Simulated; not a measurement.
The numbers below are computed, except where a source is named.
Co5+, configuration [Ar] 3d4 (the NIST ground configuration). Level of theory: scalar-relativistic Kohn-Sham, r2SCAN, spin-polarised, spherical densities, finite nucleus; open shells are filled with parallel spins first; meta-GGA in the generalised Kohn-Sham scheme; Fermi nuclear charge, rms radius 3.7875 fm (a radial shooting solver on a logarithmic mesh with Libxc functionals).

X-ray form factor f0, the Fourier transform of the density (f0(0) = 22):

| sin(theta)/lambda (1/angstrom) | f0 (electrons) |
|---|---|
| 0.05 | 21.829 |
| 0.1 | 21.331 |
| 0.15 | 20.545 |
| 0.2 | 19.529 |
| 0.25 | 18.351 |
| 0.3 | 17.083 |
| 0.4 | 14.525 |
| 0.5 | 12.235 |
| 0.6 | 10.389 |
| 0.8 | 8.002 |
| 1 | 6.749 |
| 1.25 | 5.783 |
| 1.5 | 4.956 |
| 2 | 3.444 |

Run time: the calculation behind this took 0.13 s on one thread (processor not recorded).
